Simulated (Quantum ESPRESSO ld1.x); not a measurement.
The numbers below are computed, except where a source is named.
Problem. The mean radii <r> (bohr) of the occupied orbitals of an atom or ion are listed with their occupations. Code: ld1.x of Quantum ESPRESSO 7.5. Model: scalar-relativistic Kohn-Sham, revPBE, spin-unpolarised, spherical densities, point nucleus.

orbital  occ.      <r>
1s          2  0.01236
2s          2  0.05181
2p          6  0.04925
3s          2   0.1321
3p          6   0.1370
3d         10   0.1243
4s          2   0.2616
4p          3   0.2755

Name the element and its charge.

Solution. Z = 98, californium, charge +65: Cf65+ in [Ar] 3d10 4s2 4p3. The 1s radius gives Z: for a bare nucleus <r> = (2 gamma + 1)/(2Z) with gamma = sqrt(1 - (Z/c)^2), 0.01223 bohr for Z = 98, and screening makes it slightly larger (0.01236 here). The occupations add up to 33, and the charge is Z minus that.

Timing: the run behind this took 0.94 s of wall time on one thread of Intel Xeon at 2.6 GHz. The host was shared with other jobs.
